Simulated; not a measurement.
Problem. Coulomb parameter of the 6d shell of neutral seaborgium in the model configuration [Rn] 5f14 6d5 7s1, as a second difference U = [E(n + 0.25) + E(n - 0.25) - 2 E(n)] / (0.25)^2 with all orbitals relaxed. "Bare": the charge of the atom changes with n. "Screened": the 7s shell takes up the change at fixed total charge, which measures U(6d,6d) + U(7s,7s) - 2 U(6d,7s). Method: scalar-relativistic Kohn-Sham, LDA (Slater exchange, Perdew-Wang correlation), spin-unpolarised, spherical densities, point nucleus; computed with a radial shooting solver on a logarithmic mesh with Libxc functionals. Estimate both.

Solution. U(bare) = 6.852 eV, U(screened by 7s) = 0.209 eV, against the Slater integral F0(6d,6d) = 10.245 eV with frozen orbitals. The step up makes a negative ion, whose loosely bound charge lowers the bare value.

Timing: 5 timed runs behind this needed 0.21 to 0.23 s of wall time each (median 0.21 s), on one thread (processor not recorded).
